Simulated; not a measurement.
C$_{3}$H$_{2}$N (SMILES C=[C-]C#N), charge -1, singlet, geometry from GFN2-xTB (a gas-phase anion, which may not be bound at this level).

The program was given this input:
Input:
```yaml
crystal:
  periodic: [false, false, false]
  atoms:
    - {symbol: C, position_ang: [-0.12059477, -1.69585943, 0.00866156]}
    - {symbol: C, position_ang: [0.47895936, -0.51486817, 0.00668191]}
    - {symbol: C, position_ang: [-0.03651961, 0.73711114, -0.00446379]}
    - {symbol: H, position_ang: [-1.21576023, -1.89347303, 0.00117367]}
    - {symbol: H, position_ang: [0.46167312, -2.62351069, 0.01849443]}
    - {symbol: N, position_ang: [-0.16814039, 1.90838321, -0.01213517]}
basis:
  gaussian:
    orbitals: 6-31G__.json
hamiltonian:
  xc: {name: SVWN5}
total_charge: -1
```
The basis file holds 6-31G** in the JSON format of the Basis Set Exchange.

Problem. Estimate the number of basis functions that SVWN5/6-31G** run with an electronic-structure code returns for this input.

Solution. 70

Problem. What total energy does SVWN5/6-31G** give?

Solution. -168.6899 Eh

A gas-phase anion may not be bound at this level; its values then depend on the basis.
